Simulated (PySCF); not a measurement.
Species: [PdMe(CO)3]-, C4H3O3Pd (charge -1 and singlet state).
Geometry (PBE0-D3(BJ)/def2-SVP, Å), atoms numbered from 1 in this order:
```
atom  x, y, z in Å
Pd1    0.0617    0.0326   -0.8309
C2    -0.0402   -0.0479    1.3771
H3    -1.0781   -0.2056    1.7151
H4     0.3249    0.8921    1.8229
H5     0.5749   -0.8746    1.7697
C6     1.9943   -0.0083   -0.9871
O7     3.1335   -0.0663   -0.8016
C8    -0.9021    1.7017   -1.0526
O9    -1.4979    2.6790   -0.8944
C10   -0.9315   -1.6092   -1.1190
O11   -1.5414   -2.5789   -0.9686
```

Method used: PySCF 2.14.0, PBE0-D3(BJ)/def2-SVP geometry optimisation, gas phase, def2 core potentials past Kr.

Problem. Which atoms are bound to Pd1, and at what distances?

Solution. 4 atoms: C6 1.939 Å, C8 1.940 Å, C10 1.940 Å, C2 2.212 Å. The nearest atom not counted as bound is H3, at 2.80 Å (others tie with it).

Problem. List the angles at Pd1.

Solution. 
```csv
angle,degrees,distance of the outer atoms (Å)
C6–Pd1–C8,120.3,3.36
C6–Pd1–C10,118.7,3.34
C8–Pd1–C10,117.2,3.31
C2–Pd1–C6,97.2,3.12
C2–Pd1–C8,97.0,3.12
C2–Pd1–C10,95.4,3.08
```

Problem. Describe the arrangement about Pd1 in numbers.

Solution. Angles from 95.4° to 120.3°; τ4 = (360° − α − β)/141° = 0.86 with α and β the two widest (0 for a square, 1 for a tetrahedron). The Pd–C distances aren't all alike: 1.939 to 2.212 Å.

Problem. What are the other bond lengths?

Solution. C2–H3, C2–H4, C2–H5 1.103 Å; C6–O7, C8–O9, C10–O11 1.156 Å.

Problem. Give some angles away from the centre.

Solution. Pd1–C6–O7 166.0°, Pd1–C10–O11 164.0°.

Problem. What are the rotational constants (commonest isotopes, rigid rotor)?

Solution. A = 1382, B = 1328, C = 857.5 MHz: an asymmetric top.

Point group: near C3, missed by 0.11 Å at most; the miss may be what the optimiser left on a soft mode. Charge -1, singlet. The geometry's basis has no diffuse functions, a weakness for an anion. Whether it is a minimum is left open (no frequencies).

The run took 2.3 min of wall time on one thread of an Intel Xeon Platinum 8488C, no GPU, shared host, and the process peaked at 0.55 GiB of memory. These figures are those of the optimisation.
